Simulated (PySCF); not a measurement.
Electronic absorption of C5H11FS

Species: C5H11FS.
SMILES: `CCSCCCF`

Theory: TDDFT PBE0/def2-SVPD, vertical, gas phase, core orbitals frozen in the response (PySCF). Isolated species at its GFN2-xTB geometry (one conformer only). Torsions of this conformer, `[CH3:1][CH2:2][S:3][CH2:4][CH2:5][CH2:6][F:7]`: C1–C2–S3–C4 -63°, C2–S3–C4–C5 -69°, S3–C4–C5–C6 -175°, C4–C5–C6–F7 -66°.

| state | λ (nm) | E (eV) | f | main configurations (H = HOMO, L = LUMO) |
| --- | --- | --- | --- | --- |
| S1 | 225.2 | 5.51 | 0.0001 | H→L (56%), H→L+1 (33%) |
| S2 | 209.3 | 5.92 | 0.032 | H→L+1 (60%), H→L (33%) |
| S3 | 199.8 | 6.20 | 0.016 | H→L+2 (88%) |
| S4 | 190.4 | 6.51 | 0.013 | H→L+3 (90%) |
| S5 | 183.6 | 6.75 | 0.0067 | H→L+4 (74%) |
| S6 | 174.1 | 7.12 | 0.0038 | H→L+6 (54%), H→L+5 (20%), H→L+7 (9%) |

Triplets (Tamm–Dancoff): T1 5.08 eV, H→L (46%), H→L+1 (32%), H→L+4 (8%); T2 5.63 eV, H→L+2 (33%), H→L+1 (20%), H→L (17%).

The lowest singlet lies at 5.51 eV (225 nm, ultraviolet) and is dark (f under 0.0005); its leading configuration is HOMO→LUMO (56%). The most intense listed level is S2 at 5.92 eV (209 nm, f = 0.032), 0.42 eV above S1. Löwdin shares by element: HOMO sulfur 70%, carbon 17% or more; LUMO sulfur 29%, carbon 28% or more (atoms not listed hold the other 43%). The oscillator strengths of these states sum to 0.072; summed over the whole spectrum of an exact calculation they would give the number of electrons, 66 (Thomas–Reiche–Kuhn). The listed states span 1.61 eV, and the widest gap between neighbours is 0.42 eV (S1 to S2). Orbital energies (eV): HOMO-3 -9.69, HOMO-2 -9.41, HOMO-1 -8.49, HOMO -6.34, LUMO 0.55, LUMO+1 0.67, LUMO+2 1.04. Only the lowest 6 singlets were computed, as vertical energies without vibronic structure.

On Arm Neoverse V2, one thread (shared host), this took 41 s wall and 0.91 GiB of memory at its peak.
